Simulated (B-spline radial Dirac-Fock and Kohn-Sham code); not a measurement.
**Run log: Fm**

ΔSCF core binding energies without Breit or QED terms, calculated with a radial atomic solver. Keys: rel is the Hamiltonian (dirac, or spin-free x2c and nr, where L3 and M5 stand for the whole 2p and 3d shells), method is hf or an exchange,correlation pair (spin-unpolarised, also for the hole states), nuc the nuclear model, radius_factor scales its radius, rmax is the box in bohr, h the logarithmic mesh step, order the B-spline order, points the quadrature points per cell, c_factor scales the speed of light, and damp, ndamp, maxit and tol steer the iteration. The run stops when the commutator error falls below 10·tol·max(1, Z/10), or the numerical noise floor, and the energy has settled to about 1e-8 Ha; the virial ratio is −V/T.

Input (task.json):

```json
{"items": [{"Z": 100, "q": 0, "cfg": [[1, 0, 2], [2, 0, 2], [2, 1, 6], [3, 0, 2], [3, 1, 6], [3, 2, 10], [4, 0, 2], [4, 1, 6], [4, 2, 10], [4, 3, 14], [5, 0, 2], [5, 1, 6], [5, 2, 10], [5, 3, 12], [6, 0, 2], [6, 1, 6], [7, 0, 2]], "A": 257, "rrms": 5.8852, "do": "settings", "holes": ["K", "L3", "M5"],
  "settings": [{"rel": "dirac", "method": "lda,vwn", "nuc": "fermi", "radius_factor": 1.0, "rmax": 45.0, "h": 0.3, "order": 8, "points": 10, "c_factor": 1.0, "maxit": 99, "damp": 0.5, "ndamp": 3, "tol": 1e-08, "cfg": "1s2 2s2 2p6 3s2 3p6 3d10 4s2 4p6 4d10 4f14 5s2 5p6 5d10 5f12 6s2 6p6 7s2 7p3"}]}]}
```

Command: `python xray2_run.py task.json out`

Ground-state iterations:

```
iter   energy (Ha)        error
   1   -34860.88353655  4.47e+00
   2   -34794.66540858  9.91e-01
   3   -34845.44899227  8.76e-01
   4   -34862.41234008  2.34e-01
   5   -34801.70200281  8.17e-01
   6   -34852.76284497  6.51e-01
   7   -34862.72320905  1.95e-01
   8   -34863.74650522  1.26e-01
   9   -34863.32076994  7.56e-02
  10   -34844.93632627  4.88e-01
  11   -34864.24727749  1.40e-02
  12   -34864.25679953  4.23e-03
  13   -34864.21873237  1.20e-02
  14   -34864.22342761  1.01e-02
  15   -34864.22545777  9.45e-03
  23   -34864.22414701  9.91e-03
  31   -34864.25542655  5.31e-03
  39   -34864.21887220  1.18e-02
  47   -34864.21752794  1.23e-02
  55   -34864.22180601  1.06e-02
  63   -34864.22190641  1.07e-02
  71   -34864.21779029  1.22e-02
  79   -34864.22305901  1.02e-02
  87   -34864.25644089  4.20e-03
  95   -34864.21772584  1.23e-02
  99   -34864.24881143  9.70e-03
```

The ground state had not converged after 99 iterations, with total energy -34864.24881 Ha, virial ratio 1.77734 and highest orbital energy 1.55 eV. Holes are computed only in closed shells, and unreliable hole states are left out.

Task: One setting is unsound. Which, and why?

Result: cfg describes an anion whose outer electrons are not bound. With the default settings (Dirac Hartree-Fock): The ground state converged in 11 iterations, with total energy -34863.66183 Ha, virial ratio 1.77761 and highest orbital energy -5.55 eV. ΔSCF binding energies: K (1s) 142914.7 eV, L3 (2p3/2) 20947.7 eV, M5 (3d5/2) 4506.1 eV.
